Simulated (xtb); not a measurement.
H₄B, charge -1, singlet, from a rough starting geometry.

The xtb input:
```
$ xtb mol.xyz --gfn 2 --chrg -1 --opt vtight --json

# file mol.xyz
5

B      0.00699717    -0.01406950     0.01200739
H     -0.77904500    -0.84619181    -0.40523068
H      0.13445058    -0.25864136     1.23482498
H     -0.45219038     1.13754131    -0.15278589
H      1.09122756    -0.11116633    -0.58924177
```

Q: What does this run give for the total energy at the end of the optimisation, HOMO-LUMO gap?

A: 
The total energy at the end of the optimisation is -3.4492 Eh and the HOMO-LUMO gap is 16.94 eV.
